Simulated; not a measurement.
`F[C@@H]1CCO[C@H]1F` and `FC1CCCO1` differ in one atom or group.

PBE0-D4/def2-TZVP geometries, multiplicity 1.

| property | `F[C@@H]1CCO[C@H]1F` |
| --- | --- |
| HOMO–LUMO gap (PBE/def2-TZVPP) / eV | 7.28 |
| HOMO energy (PBE/def2-TZVPP) / eV | -6.85 |
| size of the dipole moment (B3LYP/def2-TZVPP) / D | 1.94 |
| HOMO energy (PBE0/def2-TZVPP) / eV | -8.47 |
| HOMO energy (B3LYP/def2-TZVPP) / eV | -8.24 |
| HOMO–LUMO gap (B3LYP/def2-TZVPP) / eV | 9.16 |

(1) What does the change do to each property? (An estimate is asked.)

## Answers

(1) The calculation gave: 
| property | `FC1CCCO1` | shift |
| --- | --- | --- |
| HOMO–LUMO gap (PBE/def2-TZVPP) / eV | 6.90 | -0.38 |
| HOMO energy (PBE/def2-TZVPP) / eV | -6.52 | 0.33 |
| size of the dipole moment (B3LYP/def2-TZVPP) / D | 2.61 | 0.67 |
| HOMO energy (PBE0/def2-TZVPP) / eV | -8.14 | 0.33 |
| HOMO energy (B3LYP/def2-TZVPP) / eV | -7.90 | 0.34 |
| HOMO–LUMO gap (B3LYP/def2-TZVPP) / eV | 8.74 | -0.42 |

With PBE0 the HOMO rises by 0.33 eV and the LUMO falls by 0.09 eV, so the gap narrows by about 0.42 eV. PBE moves the HOMO by 0.33 eV and ωB97M-V by 0.34 eV. Dipoles are sizes alone; their direction can turn.

Positive LUMOs are unbound, so they and the gaps depend on the basis.

B3LYP here is the variant with VWN-RPA as its local correlation; programs differ in this.

Wall times of runs on species here (13 atoms): PBE0-D4/def2-TZVPP single point (2 runs), 1.6 to 3.6 s each; B97M-V/def2-TZVPP single point, 4.1 s; wB97M-V/def2-TZVPP single point (2 runs), 6 to 14 s each; PBE0-D4/def2-TZVP relaxation (2 runs), 19 to 37 s each; PBE0-D4/def2-TZVP vibrational analysis, 1.9 min. They ran on 4 threads of AMD EPYC 9R45 or Arm Neoverse V1. The hosts were shared, so the times are rough. The program was a development build.
